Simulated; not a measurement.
Coupled-cluster diagnostics for Fe(C5H4OMe)2 (C₁₂H₁₄FeO₂).

Geometry of the singlet (PBE-D4/def2-SVP):

Cartesian coordinates in Å:
```
C 0.510 -1.514 1.330
C -0.498 -3.601 0.936
C 0.610 -0.242 1.995
C 1.531 0.574 1.247
C 1.969 -0.186 0.104
C 1.331 -1.478 0.144
C -0.868 1.781 -0.628
C 0.630 3.503 -1.193
C -1.766 1.104 0.270
C -2.028 -0.204 -0.274
C -1.263 -0.340 -1.487
C -0.533 0.883 -1.707
Fe -0.045 0.034 0.089
O -0.236 -2.534 1.829
O -0.479 3.068 -0.428
H -1.008 -3.240 0.013
H -1.161 -4.310 1.466
H 0.434 -4.135 0.640
H 0.081 0.028 2.917
H 1.834 1.598 1.501
H 2.671 0.154 -0.669
H 1.459 -2.281 -0.592
H 1.521 2.857 -1.017
H 0.858 4.536 -0.872
H 0.405 3.509 -2.285
H -2.177 1.536 1.190
H -2.686 -0.962 0.168
H -1.237 -1.223 -2.140
H 0.143 1.086 -2.546
```

Correlated methods freeze 19 core orbitals; core or outer-core shells of Fe are correlated, in sets that lack core-valence functions. Another isomer (singlet) lies 0.73 eV lower at PBE0-D4/def2-TZVP; other spin states weren't run for this one.

(1) Estimate the CCSD(T) correlation energy, the shares of MP2 and (T), T1 and the reference's ⟨S²⟩ for: charge 0, singlet, own geometry in def2-SVP; and the rough time on 2 threads of AMD EPYC 7R13 on a shared host and a share (18 GiB) of an NVIDIA H100 80GB HBM3.

Results:

(1) 
```json
{"state": "charge 0, singlet, own geometry", "basis": "def2-SVP", "correlation (eV)": "-72.844", "MP2 share (%)": "93.3", "(T) share (%)": "4.6", "T1": "0.039", "⟨S²⟩ (pure)": "0.00 (0.00)", "wall time": "21 s", "remarks": "restricted SCF unstable"}
```
Customary marks for T1 are 0.02 (closed shells), 0.045 (open shells) and about 0.05 (3d metals). T1 exceeds 0.02 in 1 of 1 rows and 0.045 in 0; the higher it lies, the less the single-reference result can be trusted.
